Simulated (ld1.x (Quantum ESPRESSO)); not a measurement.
# Building the ultrasoft potential for cadmium (BP86, scalar-relativistic).

| Quantity | Value |
| --- | --- |
| Element | cadmium (Cd) |
| Generator | ld1.x (Quantum ESPRESSO) 7.5 |
| Type | ultrasoft |
| Functional | BP86 |
| Relativity | scalar-relativistic |
| Frozen core | [Kr] |
| Valence charge | 12 |
| Reference configuration | 4d10 5s2 5p0 |
| Partial waves | 5s (bound): rcut 1.65, rcutus 1.90 bohr; 5s channel at 3.05 Ry: rcut 1.65, rcutus 1.90 bohr; 5p (bound, empty): rcut 2.70, rcutus 3.60 bohr; 5p channel at 1.75 Ry: rcut 2.70, rcutus 3.60 bohr; 4d (bound): rcut 0.85, rcutus 1.10 bohr; 4d channel at -0.2 Ry: rcut 0.85, rcutus 1.10 bohr |
| Local potential | all-electron potential smoothed inside 3.55 bohr (lloc = -2) |
| Core correction | none |
| Augmentation charge | PSQ, radius 0.70 bohr |

All-electron outer shells of the reference configuration (BP86, scalar-relativistic, ld1.x):

```csv
shell,level (eV),outermost node (bohr),outermost maximum (bohr)
4s,-106.06,0.43,0.79
4p,-67.09,0.43,0.84
4d,-11.85,0.42,0.98
5s,-5.85,1.07,2.32
5p,-1.27,1.20,3.29
```

Is a potential produced?

No. ld1.x (Quantum ESPRESSO) 7.5 stopped with "run_pseudo: Errors in PS-KS equation": the pseudo-atom solver did not find the valence states with the expected number of nodes, which is the usual sign of a ghost state. Before that it printed "Warning: n=1, l=0 expected 0 nodes, found 1".

The calculation behind this lasted 0.46 s of wall time on one thread (processor not recorded).
